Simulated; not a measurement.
Calculated with an electronic-structure code (gas phase, PBE0-D4/def2-TZVP geometries, no zero-point term in ΔE). CBS: MP2 limit from def2 TZ/QZ plus the TZ coupled-cluster correction, frozen cores. This one scheme is used for every species. DFT in def2-TZVPP. B3LYP here is the variant with VWN-RPA as its local correlation; programs differ in this. Each species was taken in one conformer, which may not be the lowest.

Consider the redistribution: `C[SiH](S)N[SiH3]` + `F[SiH2][SiH2]Cl` → `C[SiH](S)[SiH2]Cl` + `F[SiH2]N[SiH3]`.

`C[SiH](S)N[SiH3]`:

Z-matrix (Å, degrees):
```
C
Si 1 1.860
H 1 1.094 2 111.1
H 1 1.092 2 109.7 3 -119.7
H 1 1.093 2 111.4 3 120.9
S 2 2.144 1 112.6 3 176.9
N 2 1.722 1 107.9 3 -59.5
H 2 1.487 1 111.2 3 63.9
H 6 1.344 2 94.6 1 61.5
Si 7 1.728 2 129.2 1 0.2
H 7 1.010 2 115.7 1 -175.3
H 10 1.489 7 112.5 2 -63.1
H 10 1.485 7 107.6 2 177.2
H 10 1.488 7 111.5 2 57.2
```

`F[SiH2][SiH2]Cl`:

Cartesian coordinates in Å:
```
F 0.649 0.796 2.113
Si -0.458 0.415 1.015
Si 0.577 -0.386 -0.930
Cl -0.978 -0.826 -2.216
H -1.344 -0.628 1.590
H -1.250 1.633 0.709
H 1.356 -1.629 -0.700
H 1.447 0.625 -1.581
```

`C[SiH](S)[SiH2]Cl`:

Z-matrix (Å, degrees):
```
C
Si 1 1.868
H 1 1.093 2 110.6
H 1 1.092 2 110.3 3 120.3
H 1 1.092 2 110.5 3 -119.9
S 2 2.143 1 113.1 3 -176.6
Si 2 2.340 1 110.8 3 63.8
H 2 1.488 1 111.1 3 -59.6
H 6 1.345 2 94.0 1 -71.6
Cl 7 2.074 2 105.6 1 65.6
H 7 1.484 2 112.9 1 -177.1
H 7 1.487 2 114.2 1 -51.5
```

`F[SiH2]N[SiH3]`:

Z-matrix (Å, degrees):
```
Si
N 1 1.706
F 1 1.601 2 112.6
H 1 1.478 2 108.8 3 117.8
H 1 1.480 2 109.3 3 -117.5
Si 2 1.733 1 128.1 3 -87.6
H 2 1.011 1 115.6 3 85.3
H 6 1.487 2 110.9 1 -127.0
H 6 1.487 2 112.0 1 112.6
H 6 1.483 2 106.7 1 -7.3
```

```tsv
level	ΔE (kcal/mol)	difference from CCSD(T)/CBS
PBE-D4	-6.0	0.0
r2SCAN-D4	-5.9	0.1
PBE0-D4	-6.0	0.0
B3LYP-D4	-5.7	0.3
ωB97X-V	-5.5	0.5
ωB97M-V	-5.9	0.1
B2PLYP	-5.9	0.1
PBE	-5.9	0.1
r2SCAN	-5.9	0.1
PBE0	-5.9	0.1
B3LYP	-5.5	0.5
HF/def2-TZVPP	-5.0	1.0
MP2/def2-TZVPP	-6.5	-0.5
SCS-MP2/def2-TZVPP	-6.0	0.0
CCSD/def2-TZVPP	-5.7	0.3
CCSD(T)/def2-TZVPP	-6.0	0.0
HF/def2-QZVPP	-4.9	1.1
MP2/def2-QZVPP	-6.5	-0.5
SCS-MP2/def2-QZVPP	-6.0	0.0
HF/CBS(def2)	-4.9	1.1
MP2/CBS(def2)	-6.5	-0.5
CCSD/CBS(def2)	-5.8	0.2
CCSD(T)/CBS	-6.0	0
```

Largest T1 diagnostic among the species: 0.011.

In def2-TZVPP, CCSD(T) changes the Hartree–Fock value by −1.0 kcal/mol (the triples alone add −0.3 kcal/mol) and MP2 changes it by −1.5 kcal/mol.

CCSD(T)/CBS has its own doubt, a few kJ/mol and more with outer-core shells, so smaller differences from it don't rank the levels.

Wall times of runs on species here (8 to 14 atoms): PBE-D4/def2-TZVPP single point (4 runs), 2.2 to 3.8 s each on 2 to 4 threads, plus one NVIDIA H100 GPU for one of the runs; wB97X-V/def2-TZVPP single point (4 runs), 3.8 to 13 s each on 2 to 4 threads, plus one NVIDIA H100 GPU for one of the runs; wB97M-V/def2-TZVPP single point (4 runs), 6 to 19 s each on 2 to 4 threads, plus one NVIDIA H100 GPU for one of the runs; PBE0-D4/def2-TZVP vibrational analysis, 46 s on one NVIDIA H100 GPU, with 2 threads. They ran on AMD EPYC 7R13 or Arm Neoverse V1. The hosts and some GPUs were shared with other jobs. The program was a development build.
